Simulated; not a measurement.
Computed with an electronic-structure code on PBE0-D4/def2-TZVP structures; ΔE is electronic, products minus reactants. CCSD(T)/CBS adds triple-zeta CCSD(T) − MP2 to the extrapolated MP2 energy (def2 sets, frozen cores). Functionals use def2-TZVPP. For Ga outer-core shells are correlated without core-valence functions, which leaves a few kJ/mol of doubt a bond. Scalar relativity is left out up to krypton. Each species was taken in one conformer, which may not be the lowest.

Reaction (formal exchange of groups at the Si–Si bond): `[SiH3][SiH]1CBC1` + `[NH2][GaH2]` → `[NH2][GaH][SiH3]` + `B1C[SiH2]C1`

```
         level  ΔE (kJ/mol)
        PBE-D4        -13.3
       ωB97M-V        -17.3
        B2PLYP        -18.4
MP2/def2-QZVPP        -15.7
```

**Question.** What does CCSD(T)/CBS give? (Estimate.)

**Answer.** Computed: -17.5 kJ/mol. The listed levels differ from it by 4.2, 0.2, -0.9, 1.8 kJ/mol.

Largest T1 diagnostic among the species: 0.015.

The D4 term adds +4.5 kJ/mol with B3LYP and +2.8 kJ/mol with PBE0; it sums over pairs of atoms, weighted by their polarisabilities, and B3LYP, whose exchange is more repulsive, gets the larger term. In def2-TZVPP, CCSD(T) changes the Hartree–Fock value by +4.6 kJ/mol (the triples alone add +1.5 kJ/mol) and MP2 changes it by +5.6 kJ/mol.

B3LYP here is the variant with VWN-RPA as its local correlation; programs differ in this.

CCSD(T)/CBS has its own doubt, a few kJ/mol and more with outer-core shells, so smaller differences from it don't rank the levels.

Wall times of runs on species here (6 to 14 atoms): PBE-D4/def2-TZVPP single point (4 runs), 0.4 to 4.6 s each; wB97M-V/def2-TZVPP single point (4 runs), 1.4 to 24 s each; MP2/def2-QZVPP single point (3 runs), 23 to 54 s each; CCSD(T)/def2-TZVPP single point (4 runs), 2.7 s to 17 min each. They ran on 2 to 4 threads of various AMD EPYC and Arm Neoverse processors. The hosts were shared, so the times are rough. The program was a development build.
